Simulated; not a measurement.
C2H5AlAsN at its PBE0-D4/def2-TZVP geometry, where that method's forces vanish. Total charge 0; spin multiplicity 1. The bonds changed during the relaxation, so this is another structure than the one it started from.

```
atom    x (Å)    y (Å)    z (Å)
  N1   1.7247  -1.4083  -0.7198
  C2   0.6421  -1.1989  -0.2976
  C3  -0.4631  -0.3984  -0.0192
 Al4   1.0740   0.6535  -1.0974
 As5  -0.7198   0.1287   1.8589
  H6  -1.3539  -0.6349  -0.5940
  H7   1.9005   1.5976  -0.1473
  H8   0.7445   0.7867  -2.6303
  H9  -1.8952  -0.8054   2.1338
 H10  -1.6539   1.2794   1.5130
```

**Question.** For each bond, give half the difference of the two atoms' forces along it (eV/Å; positive pushes the atoms apart) under PBE-D4, r2SCAN-D4, B3LYP-D4, ωB97M-V in def2-TZVPP. (Best estimate.)

**Answer.** The calculation gave: 
```csv
bond,length (Å),PBE-D4,r2SCAN-D4,B3LYP-D4,ωB97M-V
N1–C2,1.181,1.41,0.59,-0.02,-0.45
N1–Al4,2.195,0.35,0.07,0.12,0.05
C2–C3,1.393,-0.51,-0.26,0.03,0.47
C2–Al4,2.063,0.22,0.04,0.21,0.20
C3–Al4,2.152,0.03,-0.02,0.09,0.17
C3–As5,1.968,0.19,0.13,0.25,-0.05
C3–H6,1.086,0.07,-0.03,-0.14,-0.15
Al4–H7,1.574,0.04,-0.01,-0.11,-0.13
Al4–H8,1.574,0.03,-0.01,-0.12,-0.15
As5–H9,1.526,0.24,-0.02,0.01,-0.13
As5–H10,1.522,0.23,-0.01,0.03,-0.12
```

B3LYP here is the variant with VWN-RPA as its local correlation; programs differ in this.

Program: an electronic-structure code.

Wall-clock times of runs on this molecule (10 atoms): PBE-D4/def2-TZVPP single point, 3.3 s; PBE0-D4/def2-TZVPP single point, 4.2 s; r2SCAN-D4/def2-TZVPP single point, 7.5 s; B97M-V/def2-TZVPP single point, 13 s; PBE0-D4/def2-TZVP relaxation, 71 s; PBE0-D4/def2-TZVP vibrational analysis, 3.4 min. They ran on 4 threads of Arm Neoverse V1. The hosts were shared, so the times are rough. The program was a development build.
